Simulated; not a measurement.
Problem. The mean radii <r> (bohr) of the occupied orbitals of an atom or ion are listed with their occupations. Method: scalar-relativistic Kohn-Sham, PBE, spin-unpolarised, spherical densities, point nucleus; computed with a radial shooting solver on a logarithmic mesh with Libxc functionals.

| orbital | occ. | <r> |
|---|---|---|
| 1s | 2 | 0.01455 |
| 2s | 2 | 0.06115 |
| 2p | 6 | 0.05639 |
| 3s | 2 | 0.1573 |
| 3p | 6 | 0.1604 |
| 3d | 10 | 0.1455 |
| 4s | 2 | 0.3313 |
| 4p | 6 | 0.3501 |
| 4d | 10 | 0.3552 |
| 4f | 6 | 0.3363 |

Name the element and its charge.

Solution. Z = 88, radium, charge +36: Ra36+ in [Kr] 4d10 4f6. The 1s radius gives Z: for a bare nucleus <r> = (2 gamma + 1)/(2Z) with gamma = sqrt(1 - (Z/c)^2), 0.01439 bohr for Z = 88, and screening makes it slightly larger (0.01455 here). The occupations add up to 52, and the charge is Z minus that.

Cost: the run behind this needed 0.14 s of wall time on one thread (processor not recorded).
